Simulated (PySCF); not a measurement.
Geometry (Å), atoms numbered from 1 in this order:
```xyz
17

Ga   -0.009   -0.007   -0.540
As   -0.001   -0.017    2.215
H     0.726    1.079    2.967
H     0.597   -1.165    3.003
H    -1.282    0.070    3.021
C     1.968    0.000   -0.760
H     2.203   -0.061   -1.837
H     2.451   -0.865   -0.279
H     2.437    0.921   -0.379
C    -1.004    1.702   -0.758
H    -1.025    1.967   -1.829
H    -0.528    2.544   -0.231
H    -2.050    1.627   -0.421
C    -0.990   -1.716   -0.804
H    -1.978   -1.719   -0.318
H    -0.421   -2.589   -0.448
H    -1.162   -1.861   -1.885
```

Geometry: PBE0-D3(BJ)/def2-SVP; GIAO shifts from PySCF, gas phase, non-relativistic, averaged over equivalent atoms.

At PBE/pcSseg-1 (pcSseg-2 on Ga) (215 basis functions, 30 s wall time on 1 thread of an AMD EPYC 9B45, shared host):
```tsv
atoms	δ (ppm)
Ga1	555.4
As2	109.0
H3/H4/H5	3.06
H7/H8/H9/H11/H12/H13/H15/H16/H17	-0.13
C6/C10/C14	-4.4
```

Chemical shifts δ = σref − σ; 71Ga (1747.17 ppm) vs [Ga(H2O)6]3+; 75As (1871.14 ppm) against AsH3; 1H (31.20 ppm), 13C (180.03 ppm) against TMS, all at this level.

Q: What do these become at B3LYP/pcSseg-1 (pcSseg-2 on Ga)?

A: 
| atoms | δ at B3LYP/pcSseg-1 (pcSseg-2 on Ga) | change |
| --- | --- | --- |
| Ga1 | 561.8 | +6.4 |
| As2 | 104.0 | -5.0 |
| H3/H4/H5 | 3.02 | -0.04 |
| H7/H8/H9/H11/H12/H13/H15/H16/H17 | -0.18 | -0.05 |
| C6/C10/C14 | -5.1 | -0.7 |

δ = σ(ref) − σ, references computed at the same level: [Ga(H2O)6]3+ for 71Ga (σref 1798.95); 75As (σref 1863.78) vs AsH3; 1H (σref 31.38), 13C (σref 179.24) against TMS.

The largest change is at Ga1 (Ga bonded to 3 C, As). Cost: 215 basis functions, 21 s wall time on 1 thread of an AMD EPYC 9B45, shared host.

Relativistic effects, spin–orbit coupling among them, are left out; they matter for As, Ga and for the light atoms bonded to it.
